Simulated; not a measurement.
Eu V, configuration [Kr] 4d10 4f5 5s1.5 5p6 6p0.5 (fractional occupations, a model configuration).

Method: scalar-relativistic Kohn-Sham, BLYP, spin-unpolarised, spherical densities, finite nucleus; Fermi nuclear charge, rms radius 5.1115 fm; computed with a radial shooting solver on a logarithmic mesh with Libxc functionals.

Energy parts (hartree):
| part | energy |
|---|---|
| total | -10839.8314 |
| kinetic | 11612.3898 |
| electron-nucleus | -26298.9203 |
| Hartree | 4087.4375 |
| exchange-correlation | -240.7384 |

Orbitals (lengths in bohr, moments of r in powers of bohr; r(90%) holds 90 % of the orbital's charge):
[
 {"orbital": "1s", "occ.": "2", "eigenvalue (hartree)": "-1779.584", "r(90%)": "0.0403"},
 {"orbital": "2s", "occ.": "2", "eigenvalue (hartree)": "-294.0115", "r(90%)": "0.147"},
 {"orbital": "2p", "occ.": "6", "eigenvalue (hartree)": "-262.2146", "r(90%)": "0.137"},
 {"orbital": "3s", "occ.": "2", "eigenvalue (hartree)": "-66.39077", "r(90%)": "0.366"},
 {"orbital": "3p", "occ.": "6", "eigenvalue (hartree)": "-56.49438", "r(90%)": "0.371"},
 {"orbital": "3d", "occ.": "10", "eigenvalue (hartree)": "-43.25003", "r(90%)": "0.352"},
 {"orbital": "4s", "occ.": "2", "eigenvalue (hartree)": "-14.85943", "r(90%)": "0.810"},
 {"orbital": "4p", "occ.": "6", "eigenvalue (hartree)": "-11.59016", "r(90%)": "0.867"},
 {"orbital": "4d", "occ.": "10", "eigenvalue (hartree)": "-7.03037", "r(90%)": "0.970"},
 {"orbital": "4f", "occ.": "5", "eigenvalue (hartree)": "-2.07963", "r(90%)": "1.35"},
 {"orbital": "5s", "occ.": "1.5", "eigenvalue (hartree)": "-3.39286", "r(90%)": "1.87"},
 {"orbital": "5p", "occ.": "6", "eigenvalue (hartree)": "-2.53342", "r(90%)": "2.14"},
 {"orbital": "5d", "occ.": "0", "eigenvalue (hartree)": "-1.44802", "r(90%)": "2.86"},
 {"orbital": "6s", "occ.": "0", "eigenvalue (hartree)": "-1.22617", "r(90%)": "4.00"},
 {"orbital": "6p", "occ.": "0.5", "eigenvalue (hartree)": "-0.98977", "r(90%)": "4.60"}
]

The highest occupied level is 6p at -26.933 eV. The configuration is held as typed, so some empty levels lie below it. The density falls to 0.001 e/bohr^3 at r = 3.79 bohr. Summed over all electrons, <r^2> = 37.04 bohr^2, which gives a Langevin (diamagnetic) susceptibility term of -29.3 x 10^-6 cm^3/mol.

Run time: the run behind this took 0.1 s (wall time) on one thread (processor not recorded).
